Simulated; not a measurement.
Am0.25+, 94.75 electrons, occupied as [Rn] 5f(up 3.5, down 3.5) 7s(up 1, down 0.75) (fractional occupations, a model configuration).

All-electron calculation, scalar-relativistic Kohn-Sham, PBE, spin-polarised, spherical densities, finite nucleus; Fermi nuclear charge, rms radius 5.9048 fm. Program: a radial shooting solver on a logarithmic mesh with Libxc functionals.

Energy parts (eV):
part                       energy
total                  -826302.30
kinetic                 983861.03
electron-nucleus      -2102735.74
Hartree                 306182.01
exchange-correlation    -13609.59

Orbitals (lengths in bohr, moments of r in powers of bohr; <r^-3> diverges for s and p1/2; r(max) is where P^2 peaks):
orbital  occ.  eigenvalue (eV)    r(max)  <r^-3>      <r^2>      <r>
1s up       1        -125401.2  0.007663       -  0.0002390  0.01301
1s down     1        -125401.2  0.007663       -  0.0002390  0.01301
2s up       1        -23741.66   0.04596       -   0.003554  0.05460
2s down     1        -23741.66   0.04596       -   0.003554  0.05460
2p up       3        -19510.95   0.03962   54500   0.003231  0.05131
2p down     3        -19510.95   0.03962   54500   0.003231  0.05131
3s down     1        -6057.103    0.1303       -    0.02276   0.1409
3s up       1        -6057.102    0.1303       -    0.02276   0.1409
3p down     3        -4891.108    0.1339   13390    0.02471   0.1459
3p up       3        -4891.108    0.1339   13390    0.02471   0.1459
3d up       5        -3925.562    0.1096    1444    0.02063   0.1329
3d down     5        -3925.562    0.1096    1444    0.02063   0.1329
4s up       1        -1572.431    0.2897       -     0.1043   0.3041
4s down     1        -1572.431    0.2897       -     0.1043   0.3041
4p up       3        -1191.826    0.3111    3581     0.1227   0.3288
4p down     3        -1191.825    0.3111    3581     0.1227   0.3288
4d up       5        -824.8494    0.3138   354.3     0.1333   0.3405
4d down     5        -824.8483    0.3138   354.3     0.1333   0.3405
4f up       7        -442.2224    0.2709   80.31     0.1300   0.3338
4f down     7        -442.2216    0.2709   80.31     0.1300   0.3338
5s down     1        -353.8509    0.5968       -     0.4384   0.6264
5s up       1        -353.8506    0.5968       -     0.4384   0.6264
5p down     3        -234.2622    0.6645   878.3     0.5601   0.7066
5p up       3        -234.2617    0.6645   878.3     0.5601   0.7066
5d up       5        -112.6498    0.7467   71.67     0.7715   0.8242
5d down     5        -112.6493    0.7467   71.67     0.7715   0.8242
6s up       1         -52.1568     1.265       -      2.151    1.387
6s down     1         -52.1487     1.265       -      2.150    1.387
6p up       3         -24.3654     1.528   132.1      3.440    1.745
6p down     3         -24.3387     1.528   132.4      3.432    1.743
7s up       1          -5.1641     3.393       -      17.89    3.976
7s down  0.75          -5.0137     3.387       -      17.98    3.984
5f up     3.5          -4.0167    0.9563   7.164      2.391    1.362
5f down   3.5          -4.0002    0.9562   7.182      2.371    1.358

The highest occupied level is 5f down at -4.000 eV. The spin density at the nucleus is 43.75 e/bohr^3 (1s 0.14, 2s 0.04, 3s 0.04, 4s -0.03, 5s 0.10, 6s -0.51, 7s 43.97). Summed over all electrons, <r^2> = 89.44 bohr^2, which gives a Langevin (diamagnetic) susceptibility term of -70.8 x 10^-6 cm^3/mol.

Cost: the run behind this needed 0.32 s of wall time on one thread (processor not recorded).
